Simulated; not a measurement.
Ideal-gas functions of CH3ClFNSi2, SMILES `N#C[SiH](Cl)[SiH2]F` at 298.15 K and 1 bar, from a frequency run at PBE0-D4/def2-TZVP.

Molar mass 139.67 g/mol, point group C1 (symmetry number 1), electronic degeneracy 1, moments of inertia 239.301, 401.534, 595.078 u Å². Harmonic wavenumbers (cm⁻¹, unscaled): 41, 66, 108, 134, 196, 316, 348, 417, 514, 569, 620, 718, 739, 781, 853, 900, 936, 2236, 2252, 2259, 2326.

Use S(trans) = R[1.5 ln M + 2.5 ln T − 1.1517]; rotational temperatures θ = 24.2544 K / I; S(rot) = R[ln(√π/σ · √(T³/θAθBθC)) + 1.5]; for each mode x = 1.438777 ν̃/T, S = R[x/(eˣ − 1) − ln(1 − e⁻ˣ)] and H = RT x/(eˣ − 1); 1 cm⁻¹ = 0.0119627 kJ/mol; R = 8.31446 J/(mol·K).

Problem. By hand: the entropy, in J/(mol·K).

Solution. Translation 170.5. Rotation: θ = 0.1014, 0.0604, 0.0408 K, giving 122.8. Vibration, mode by mode: 21.80, 17.86, 13.83, 12.08, 9.08, 5.57, 4.92, 3.77, 2.61, 2.12, 1.74, 1.19, 1.10, 0.93, 0.70, 0.58, 0.51, 0.00, 0.00, 0.00, 0.00, in all 100.4. Electronic 0.0. Sum 393.7 J/(mol·K).

Problem. By hand: H − E and G − E in kJ/mol, counted from the electronic energy.

Solution. Zero-point energy ½ × 17329 × 0.0119627 = 103.7; thermal vibration 14.9; translation, rotation and pV give 4 RT = 9.9. H − E = 128.5 kJ/mol, and G − E = 128.5 − 298.15 × 393.7/1000 = 11.1 kJ/mol.

Vibration gives 26 % of the entropy, 65.6 J/(mol·K) of it from the modes under 150 cm⁻¹: soft modes count most, and the harmonic formula is weakest for them. The sum counts one conformer and one mirror image; others add a mixing term.

Wall-clock times of runs on this molecule (9 atoms): PBE0-D4/def2-TZVP relaxation, 37 s; PBE0-D4/def2-TZVP vibrational analysis, 2.9 min. They ran on 4 threads (processor not recorded). The program was a development build.
